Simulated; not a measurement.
The gradient vanishes at this geometry of Ti(OH)3.

```xyz
7

Ti    -0.0002    -0.0011     0.0003
O      1.5716    -0.1837    -0.8857
H      2.4513    -0.5438    -0.9929
O     -0.2764    -0.8970     1.5530
H     -0.8078    -1.1383     2.3110
O     -1.2960     1.0788    -0.6659
H     -1.6425     1.6851    -1.3198
```
Charge 0, spin multiplicity 2.

Task: Is this stationary point a minimum or a saddle point for B3LYP (VWN5)/def2-TZVP, unrestricted? Give the evidence from the Hessian.

Result: Minimum. Harmonic wavenumbers (cm⁻¹): 112, 166, 167, 230, 287, 288 (the lowest ones). No other multiplicity that converged ends lower. At this point <S²> = 0.75.
